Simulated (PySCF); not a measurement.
Heteroatom series: thiophene-heterole dimer. Isolated molecules, 0 K electronic values unless said otherwise. One relaxed conformer stands for each flexible species; it need not be the lowest. Strings in code marks are SMILES.

Excitations are Tamm–Dancoff values on a coarser integration grid. The basis has no diffuse functions, so Rydberg states are missing or too high.

A: E = [SnH2] (`C1=[CH][SnH2][C](c2cccs2)=C1` (Sn–C–C–S torsion 0°))
B: E = O (`c1coc(-c2cccs2)c1` (O–C–C–S torsion 180°))
C: E = [GaH] (`C1=[CH][GaH][C](c2cccs2)=C1` (Ga–C–C–S torsion 180°))
D: E = C (`C1=CCC(c2cccs2)=C1` (C–C–C–S torsion 0°))
E: E = B(C) (`CB1C=CC=C1c1cccs1` (C–C–C–S torsion 5°))
F: E = S (`s1cccc1-c1sccc1` (S–C–C–S torsion 180°))

Rank these by T1 excitation (TDA) (lowest first), as ωB97X-D3(BJ)/def2-TZVP // PBE0-D3(BJ)/def2-SVP run with PySCF 2.14.0 gives it.

E (1.30 eV), C (1.81 eV), A (2.22 eV), D (2.41 eV), F (2.79 eV), B (2.91 eV)
